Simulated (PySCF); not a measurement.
Spin states and ions at one geometry of ThO(NH)

PySCF 2.14.0, RKS r2SCAN, Th Stuttgart RSC 1997 with ECP60, O def2-SVP, N def2-SVP, H def2-SVP; non-relativistic Hamiltonian with scalar-relativistic core potentials where named; density fitting; no spin-orbit coupling; singlets restricted, open shells unrestricted. The geometry is relaxed for charge 0, singlet, vacuum:

```xyz
4

Th   -0.7210   -0.0011    0.0028
O     0.6012    0.0009    1.3633
N     0.0169    0.0000   -1.8490
H     0.6143    0.0010   -2.6784
```

Energies count from the relaxed state; an electron taken off or put on is at rest in vacuum. Charges and spins are Mulliken's.

| state | energy (eV) | spin squared | charge on Th1 (e) | spin on Th1 (e) | dipole about the centre of mass (D) |
| --- | --- | --- | --- | --- | --- |
| charge 0, singlet, vacuum | 0.00 | 0.00 | 0.89 | 0.00 | 5.95 |
| charge 0, triplet, vacuum | 2.08 | 2.01 | 0.73 | 1.08 | 3.24 |
| charge +1, doublet, vacuum | 7.78 | 0.76 | 1.55 | 0.03 | 5.14 |

Task: What does the state charge -1, doublet, vacuum give?

Result: energy (eV) -0.83, spin squared 0.75, charge on Th1 (e) 0.01, spin on Th1 (e) 1.05, dipole about the centre of mass (D) 2.50.

With an electron taken off (doublet) the charges change, summed by element, by Th +0.66 e, O +0.11 e, N +0.13 e, H +0.09 e. The vertical ionisation energy is 7.78 eV, against −ε(HOMO) = 4.81 eV of the relaxed state. The level lies 3.0 eV too high, as is usual for semilocal functionals and global hybrids, which keep a self-interaction error.

With an electron put on (doublet) the charges change, summed by element, by Th -0.88 e, O -0.04 e, N -0.03 e, H -0.05 e. The vertical electron affinity is 0.83 eV, against −ε(LUMO) = 2.27 eV of the relaxed state. The basis has no diffuse functions, which an added electron needs. The added electron's level lies above zero.

Open shells may have lower solutions than those found.

No frequency check is given that shows the relaxed geometry to be a minimum.

Time and hardware: 5 timed runs behind this (inputs of 4 atoms) needed 14 s to 2.3 min of wall time each (median 22 s), on 2 threads of Intel Xeon Platinum 8375C (Ice Lake). The hosts were shared with other jobs.
